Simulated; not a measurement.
All-electron atom: neutral boron in [He] 2s2 2p0.75 3s0.25 (fractional occupations, a model configuration).

Calculated with a radial shooting solver on a logarithmic mesh with Libxc functionals: Dirac Kohn-Sham, SOGGA, spin-unpolarised, spherical densities, point nucleus; open shells are shared between the two j in proportion to 2j + 1.

Energy parts (hartree):
part                     energy
total                 -24.40762
kinetic                24.32816
electron-nucleus      -56.37932
Hartree                11.22374
exchange-correlation   -3.58020

Orbitals (lengths in bohr, moments of r in powers of bohr; r(90%) holds 90 % of the orbital's charge):
orbital  occ.  eigenvalue (hartree)     <r>  r(90%)
1s1/2       2              -6.66030  0.3302   0.594
2s1/2       2              -0.39210   1.918    3.04
2p1/2    0.25              -0.17461   2.179    3.71
2p3/2     0.5              -0.17449   2.180    3.71
3s1/2    0.25              -0.02849   9.032    13.7
3p1/2       0              -0.01168   12.28    18.6
3p3/2       0              -0.01167   12.29    18.6

The highest occupied level is 3s1/2 at -0.775 eV. Summed over all electrons, <r^2> = 37.29 bohr^2, which gives a Langevin (diamagnetic) susceptibility term of -29.5 x 10^-6 cm^3/mol.

Cost: the calculation behind this took 0.09 s of wall time on one thread (processor not recorded).
